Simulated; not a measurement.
An input meant for [closo-1-(CN)B8H7]2- (CH₇B₈N²⁻) (charge -2, singlet; atoms displaced at random, 0.08 Å in each coordinate).

```yaml
crystal:
  periodic: [false, false, false]
  atoms:
    - {symbol: B, position_ang: [0.638391, 0.162407, 1.121930]}
    - {symbol: B, position_ang: [-1.081098, -0.007489, 1.025006]}
    - {symbol: B, position_ang: [-0.187787, 0.723022, -1.532864]}
    - {symbol: B, position_ang: [-0.104871, -0.833057, -1.736178]}
    - {symbol: B, position_ang: [-0.172142, 1.222482, 0.207608]}
    - {symbol: B, position_ang: [-0.293067, -1.141108, 0.082429]}
    - {symbol: B, position_ang: [1.240143, -0.056566, -0.506184]}
    - {symbol: B, position_ang: [-1.462786, -0.078437, -0.693450]}
    - {symbol: C, position_ang: [1.520347, -0.051587, 2.226300]}
    - {symbol: N, position_ang: [2.206808, 0.061412, 3.200060]}
    - {symbol: H, position_ang: [-1.818328, -0.032018, 2.012559]}
    - {symbol: H, position_ang: [-0.323889, 1.628130, -2.452578]}
    - {symbol: H, position_ang: [-0.097515, -1.568155, -2.578792]}
    - {symbol: H, position_ang: [-0.175392, 2.579154, 0.354677]}
    - {symbol: H, position_ang: [-0.114199, -2.563812, 0.433888]}
    - {symbol: H, position_ang: [2.330482, 0.064106, -0.761622]}
    - {symbol: H, position_ang: [-2.570154, -0.182077, -0.779109]}
basis:
  gaussian: {orbitals: "6-31++G**", final_grid: {core_spheres: 1, valence_spheres: 1, degree: 1}}
total_charge: -2
hamiltonian: {xc: {name: wB97M-V}}
scf: {lower_state_search: light}
```

```sh
$ dft run in.yaml --threads 4 --pin off --events-out ev --progress --plain --max-ram 4787MiB
```

Shortened log:

```
Functional definition: wB97M-V
2196 factors; their error is unknown
622 factors; integrals over basis functions are off by at most 1.9e-5 eV
mean field evaluation 1: about -8039.9949 eV, gradient 4.8e1 eV
mean field evaluation 2: about -8040.3909 eV, gradient 5.0e1 eV
mean field evaluation 4: about -8047.2978 eV, gradient 2.9e0 eV
mean field evaluation 8: about -8000.6223 eV, gradient 2.0e1 eV
mean field evaluation 16: about -8002.2423 eV, gradient 4.3e-2 eV
mean field -8002.24234515 eV, -294.0769820696 hartree, gradient 8.1e-5 eV, S^2 0.000000; 0 other end points of the search recorded, 0 dependent functions left out
reference -8002.24234624 eV, -294.0769821095 hartree; 31, 31 occupied and 201, 201 virtual orbitals, 2196 factors
Total energy: -8002.24234624 eV, -294.0769821095 hartree
```

In this input the integration grid is far too coarse. The run converged. The result belongs to that input, not to the species as meant.

The 6-31G sets use Cartesian d functions. A multiply charged anion in the gas phase is held together partly by the finite basis.

The run behind this (17 atoms in its input) took 17 s of wall time on 4 threads of Intel Xeon Platinum 8581C. The host was shared, so the time is rough. The program was a development build.
